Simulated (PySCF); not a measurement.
Al2(mu-Br)2(F)4 (Al2Br2F4), SMILES [F][Al]([F])[Br].[F][Al]([F])[Br] (of the two monomers; the molecule is their bridged dimer), neutral, multiplicity 1. Atoms are numbered in the order given.

```xyz
8

Al     0.0000     0.0000    -1.6444
Al     0.0000     0.0000     1.6444
Br     0.0000     1.7874     0.0000
F     -1.4446     0.0000    -2.4494
F      1.4446     0.0000    -2.4494
Br     0.0000    -1.7874     0.0000
F     -1.4446     0.0000     2.4494
F      1.4446     0.0000     2.4494
```
Charge 0, spin multiplicity 1.

Geometry optimised at B3LYP-D3(BJ)/def2-SVP. The isomer is the one that the SMILES or the coordinates give; other isomers of the formula were not compared.

Calculation: PySCF with PBE0/pcSseg-1.

GIAO shieldings, no solvent; atoms alike by connectivity are averaged. δ = σ(ref) − σ: ¹⁹F against CFCl3 (σ = 167.2 ppm), references at their B3LYP-D3(BJ)/def2-TZVP geometries, non-relativistic (without spin–orbit terms, shifts of atoms bonded to Cl or Br come out too high).

Computed chemical shifts:
```
nucleus           atoms  count  δ (ppm)
-------  --------------  -----  -------
¹⁹F      F4, F5, F7, F8      4   -170.2
```
